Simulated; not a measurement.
The francium ion Fr26+, 61 electrons, occupied as [Kr] 4d10 4f14 5s1.

All-electron calculation, Dirac Kohn-Sham, BLYP, spin-unpolarised, spherical densities, finite nucleus; Fermi nuclear charge, rms radius 5.6951 fm. Program: a radial shooting solver on a logarithmic mesh with Libxc functionals.

Energy parts (eV):
total: -653963.39
kinetic: 779538.92
electron-nucleus: -1626219.37
Hartree: 203823.60
exchange-correlation: -11106.55

Orbitals (lengths in bohr, moments of r in powers of bohr; r(max) is where P^2 peaks):
orbital  occ.  eigenvalue (eV)    r(max)  small-component weight
1s1/2       2        -101822.9  0.008954                1.12e-01
2s1/2       2        -19179.55   0.05276                2.61e-02
2p1/2       2        -18502.16   0.03814                2.62e-02
2p3/2       4        -15589.97   0.04644                2.27e-02
3s1/2       2        -5237.086    0.1485                8.90e-03
3p1/2       2        -4926.948    0.1378                8.86e-03
3p3/2       4        -4264.356    0.1544                7.81e-03
3d3/2       4        -3759.075    0.1192                7.70e-03
3d5/2       6        -3620.626    0.1237                7.43e-03
4s1/2       2        -1761.475    0.3310                3.19e-03
4p1/2       2        -1623.168    0.3272                3.10e-03
4p3/2       4        -1452.290    0.3596                2.71e-03
4d3/2       4        -1227.517    0.3479                2.52e-03
4d5/2       6        -1195.146    0.3573                2.42e-03
4f5/2       6        -900.7523    0.3065                2.10e-03
4f7/2       8        -892.4747    0.3106                2.07e-03
5s1/2       1        -815.9240    0.6686                1.21e-03
5p1/2       0        -758.8148    0.6837                1.15e-03
5p3/2       0        -707.6303    0.7380                1.05e-03
5d3/2       0        -616.8204    0.7729                9.41e-04
5d5/2       0        -607.1656    0.7883                9.19e-04
6s1/2       0        -483.2887     1.180                6.24e-04

The highest occupied level is 5s1/2 at -815.92 eV. For comparison, the ionisation energy in NIST's Atomic Spectra Database is 850 eV (theoretical). In exact Kohn-Sham theory the highest level is minus the ionisation energy, but local and semilocal functionals leave it too shallow, through self-interaction and a potential that decays too fast; potentials with the right tail come closer.

Beside tabulated values, note that spin-unpolarised runs miss the spin-polarisation part of the exchange energy of open shells.

Cost: the calculation behind this took 0.12 s of wall time on one thread of Arm Neoverse V2. The host was shared with other jobs.
